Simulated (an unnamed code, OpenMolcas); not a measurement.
**C3H2F4 ((1e)-1,3,3,3-tetrafluoro-1-propene): the energy, rung by rung**

C3H2F4: 9 atoms, total charge 0, spin state singlet. As SMILES, `F/C=C/C(F)(F)F`. Geometry: relaxed at PBE0-D4/def2-TZVP.

| atom | x (Å) | y (Å) | z (Å) |
| --- | --- | --- | --- |
| F | 0.5903 | -2.0588 | 1.4191 |
| C | 0.5525 | -1.1568 | 0.4487 |
| C | -0.2454 | -0.1088 | 0.5116 |
| C | -0.2890 | 0.9029 | -0.5748 |
| F | -1.5193 | 1.0003 | -1.0993 |
| F | 0.0308 | 2.1220 | -0.1170 |
| F | 0.5510 | 0.6209 | -1.5783 |
| H | 1.2303 | -1.3801 | -0.3663 |
| H | -0.9013 | 0.0584 | 1.3562 |

Each level gives the energy change with the C2–H8 bond stretched from 1.083 to 1.625 Å (eV). The values are calculated.

| level | kind | program | value (eV) | CPU time (all runs) |
| --- | --- | --- | --- | --- |
| SVWN5/6-31G* (spherical functions) (restricted) | LDA | OpenMolcas | 1.95 | – |
| PBE/6-31G* (spherical functions) (restricted) | GGA | unnamed code | 1.97 | 16 s |
| M06-L/6-31G* (spherical functions) (restricted) | meta-GGA | OpenMolcas | 2.13 | – |
| r2SCAN0/6-31G* (spherical functions) (restricted) | hybrid meta-GGA | unnamed code | 2.28 | 39 s |
| HSE06/6-31G* (spherical functions) (restricted) | range-separated hybrid | unnamed code | 2.20 | 23 s |
| PBE-QIDH/6-31G* (spherical functions) (restricted) | double hybrid | unnamed code | 2.33 | 31 s |
| RPA@PBE0/6-31G* (spherical functions) (restricted) | RPA | unnamed code | 2.14 | 39 s |
| MP2/6-31G* (spherical functions) (restricted) | perturbation theory | OpenMolcas | 2.23 | – |
| CCSD/6-31G* (spherical functions) (restricted) | coupled cluster or CI | unnamed code | 2.13 | 1.7 min |

The first shape isn't each level's own minimum. The values span 1.95 to 2.33 eV. Times are those of the runs behind each value, whatever else they computed, on shared processors of several kinds: orders of magnitude only.

Hardware used for the timed runs behind this: one thread of Arm Neoverse V1 or Intel Xeon Platinum 8259CL (Skylake/Cascade Lake). The hosts were shared with other jobs. The unnamed code was a development build.
